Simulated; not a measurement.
Polarisability of the rutherfordium ion Rf5+, [Rn] 5f13, at imaginary frequency. Calculated with a radial shooting solver on a logarithmic mesh with Libxc functionals: scalar-relativistic Kohn-Sham, LDA (Slater exchange, Perdew-Wang correlation), spin-polarised, spherical densities, finite nucleus; open shells are filled with parallel spins first (spin-orbit coupling, left out, can overturn this in heavy ions); Fermi nuclear charge, rms radius 5.95 fm (estimated from 0.836 A^(1/3) + 0.57 fm). Response by self-consistent Sternheimer equations with the Hartree and adiabatic LDA kernel, the relativistic mass of each level held fixed and spin-orbit coupling left out.

w (hartree)  alpha1(iw) (bohr^3)
0.00266                    3.761
0.0143                     3.761
0.0360                     3.760
0.0697                     3.756
0.118                      3.745
0.186                      3.721
0.280                      3.671
0.413                      3.572
0.605                      3.387
0.892                      3.059
1.35                       2.537
2.12                       1.838
3.59                       1.091
6.94                      0.4709
17.5                      0.1124

Static values: alpha1 = 3.761 bohr^3 (0.5574 angstrom^3; uncoupled 7.452). C6 = 22.68, triple-dipole C9 = 59.97 atomic units. One-pole (London) frequency 4 C6 / (3 alpha1^2) = 2.137 hartree, against 2.770 for minus the highest occupied eigenvalue.

Run time: the run behind this needed 1.6 s on one thread (processor not recorded).
